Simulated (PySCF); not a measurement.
C5H4FN.
Structure used (GFN2-xTB), in Å, numbered top down from 1:
```xyz
11
C5H4FN angstrom
F      2.570    0.248    0.021
C      1.239    0.043    0.006
C      0.375    1.125    0.033
C     -0.983    0.853    0.015
C     -1.394   -0.472   -0.025
N     -0.557   -1.494   -0.049
C      0.740   -1.250   -0.035
H      0.761    2.132    0.066
H     -1.704    1.655    0.034
H     -2.444   -0.731   -0.037
H      1.402   -2.105   -0.056
```

Theory: delta-SCF UKS SCAN, pcX-2 on the ionised atom, pcseg-1 elsewhere, spin-free X2C (PySCF). The ground state was rerun for each ionised atom, in the same mixed basis as its hole state.

```
ionised atom  basis functions  E(ionised) (Eh)  binding energy (eV)
          C2              149       -336.75448              293.133
          C3              149       -336.81895              291.263
          C4              149       -336.82733              291.017
          C5              149       -336.81327              291.440
          C7              149       -336.80899              291.570
          N6              149       -332.64825              404.990
          F1              149       -322.09093              693.241
```

**Question.** Fill in the total energy of each ground state.

**Answer.** With binding energy = E(ionised) − E(ground) and 27.2114 eV a hartree:

```csv
atom,binding energy (Eh),E(ground) (Eh)
C2,10.7724,-347.5269
C3,10.7037,-347.5227
C4,10.6947,-347.5220
C5,10.7102,-347.5235
C7,10.7150,-347.5240
N6,14.8831,-347.5314
F1,25.4762,-347.5671
```

**Question.** How much do the ground-state energies differ, and what would follow from using one of them for all holes?

**Answer.** They run from -347.5671 Eh (core basis on F1) to -347.5220 Eh (on C4), 0.0451 Eh or 1.23 eV apart, for one and the same state in different bases and grids. Pairing the ion of C4 with the ground state of F1 would put its binding energy 1.23 eV too high.

The listed C 1s values span 2.11 eV, from C4 (bonded to 2 C (aromatic in the SMILES) and H) to C2 (bonded to F and 2 C (aromatic in the SMILES)). Summing the Pauling electronegativity differences to the bonded atoms, each weighted by its formal bond order, gives -0.35 for the lowest site and +1.43 for the highest; no listed site has a larger sum than the highest.

Only 1s holes are shown. Isolated species at its GFN2-xTB geometry, gas phase.

The run took 57 s of wall time on one thread of an Arm Neoverse V2, on a shared host.
